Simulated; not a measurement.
The gradient vanishes at this geometry of [TaF4]+ (point group Td).

```xyz
5

Ta    -0.0001     0.0000     0.0000
F      1.2025     0.8702    -1.0195
F      0.8582    -1.1362     1.1024
F     -1.1261    -0.9253    -1.0578
F     -0.9346     1.1914     0.9748
```
Charge +1, spin multiplicity 1.

Question: A frequency calculation with PBE0/def2-TZVP with def2 ECPs, unrestricted follows. What does it show?

Answer: Minimum. Harmonic wavenumbers (cm⁻¹): 187, 187, 187, 203, 203, 794, 794, 794, 807. No other multiplicity that converged ends lower. At this point <S²> = 0.00. Spin–orbit coupling is left out, which matters for heavy atoms.
